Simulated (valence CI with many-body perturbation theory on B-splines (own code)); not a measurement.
Values are calculated unless marked as measured or tabulated.
From CI to CI+MBPT in Ts⁴³⁺

Method: relativistic CI+MBPT: six valence electrons over a frozen Dirac-Fock core [Xe] 4f14, radial functions for each j: 7 s, 7 p, 8 d, 6 f, 4 g, 1 h, with the one-electron correlation potential Σ1 (screened to all orders), the two-electron term Σ2, the three-electron term Σ3, Breit, model QED; selected single and double excitations, second order for the rest, scaled by the run's own slope (own B-spline code, finite nucleus).

No measured spectrum was set against this ion. As an estimate, large intervals hold to a few tenths of a per cent, small ones and those within an open d or f shell to about a per cent. Among the levels kept, up to 540 cm⁻¹ of a level comes from second order outside the variational space, and about a tenth of that is noise between levels of different J, which matters for small intervals. The list stops below the first excitations out of the core. Only levels of the ground parity were solved; by the run's estimate the other parity begins above the list, which can be wrong where configurations are misplaced. The start configuration was taken from a lighter ion of the sequence.

Each rung adds one term. CI alone is the Dirac-Coulomb CI over the frozen core; QED comes last and gives the full result, which names the levels. Energies are above (5d3/2^4 5d5/2^2) J=4 on the same rung, in cm⁻¹.

Levels are named by their leading jj configuration (3d3/2^4 stands for four electrons in 3d with j = 3/2), which in mixed levels can hold well under half, so a name can repeat and another be missing. Letters in brackets count levels of one name in rising energy.

```tsv
Level	CI alone	Σ1	Σ2	Σ3	Breit	QED	Full
(5d3/2^4 5d5/2^2) J=2	20787	+5	+673	-739	+181	-5	20902
(5d3/2^4 5d5/2^2) J=0	74569	+30	+2167	-1916	+732	0	75583
(5d3/2^3 5d5/2^3) J=3 [a]	388133	+2782	+3539	-77	-4789	+795	390383
(5d3/2^3 5d5/2^3) J=4 [a]	391401	+2770	+2809	-164	-4973	+790	392634
(5d3/2^3 5d5/2^3) J=1 [a]	400860	+2778	+4618	-757	-4587	+784	403696
(5d3/2^3 5d5/2^3) J=5	418193	+2787	+1491	-541	-5558	+787	417158
(5d3/2^3 5d5/2^3) J=6	422240	+2796	+746	-569	-5931	+780	420062
(5d3/2^3 5d5/2^3) J=2 [a]	434384	+2780	+3210	-1673	-4827	+791	434665
(5d3/2^3 5d5/2^3) J=3 [b]	439735	+2794	+2637	-1292	-5022	+794	439646
(5d3/2^3 5d5/2^3) J=0	459543	+2785	+2200	-2255	-4765	+780	458287
(5d3/2^3 5d5/2^3) J=1 [b]	475785	+2803	+2490	-2474	-4505	+785	474883
(5d3/2^3 5d5/2^3) J=4 [b]	481347	+2811	+2107	-2148	-5116	+796	479796
(5d3/2^3 5d5/2^3) J=3 [c]	482580	+2797	+1937	-2264	-4830	+792	481012
(5d3/2^3 5d5/2^3) J=2 [b]	481823	+2823	+2773	-2299	-4799	+801	481122
(5d3/2^2 5d5/2^4) J=2 [a]	792639	+5541	+7982	-1029	-9640	+1586	797077
(5d3/2^2 5d5/2^4) J=0 [a]	798054	+5528	+8872	-1103	-9485	+1572	803438
(5d3/2^2 5d5/2^4) J=4 [a]	813106	+5546	+6616	-1260	-10149	+1583	815442
(5d3/2^2 5d5/2^4) J=3 [a]	817538	+5538	+6585	-1423	-9889	+1581	819931
(5d3/2^2 5d5/2^4) J=5	828638	+5566	+5284	-1191	-10492	+1587	829392
```

The middle columns are the shifts that each term adds.

(1) How does the ionisation energy move along the ladder, and which term matters most?

Results:

(1) CI alone 1664.2, + Σ1 1666.6, + Σ2 1669.8, + Σ3 1669.7, + Breit 1668.8, + QED 1668.8 eV. The largest step is Σ2, 3.2 eV.

Timing: the calculation behind this took 41 min of wall time on one thread of Intel Xeon at 2.3 GHz. The host was shared with other jobs.
